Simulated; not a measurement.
Q: No, configuration [Rn] 5f14 7s2 (the NIST ground configuration). All-electron calculation, Dirac Kohn-Sham, Slater X-alpha with alpha = 0.667, spin-unpolarised, spherical densities, point nucleus. Program: a radial shooting solver on a logarithmic mesh with Libxc functionals.

Spin-orbit splittings of the eigenvalues, e(l+1/2) - e(l-1/2), with zeta = 2 splitting/(2l+1) and mean radii in bohr:

shell  occ.  splitting (eV)  zeta (eV)  <r> j=l-1/2  <r> j=l+1/2
2p        6            6493       4329      0.03804      0.04975
3p        6            1536       1024       0.1169       0.1378
3d       10           289.9      115.9       0.1180       0.1240
4p        6           421.0      280.7       0.2666       0.3063
4d       10           73.64      29.46       0.2993       0.3105
4f       14           20.70      5.915       0.2922       0.2975
5p        6               ?          ?       0.5605       0.6439
5d       10           16.31      6.523       0.7007       0.7290
5f       14           2.327     0.6650        1.044        1.095
6p        6           16.53      11.02        1.349        1.661

Estimate the 5p splitting.

A: 111.6 eV (zeta = 74.39 eV).

Run time: the calculation behind this took 0.29 s of wall time on one thread (processor not recorded).
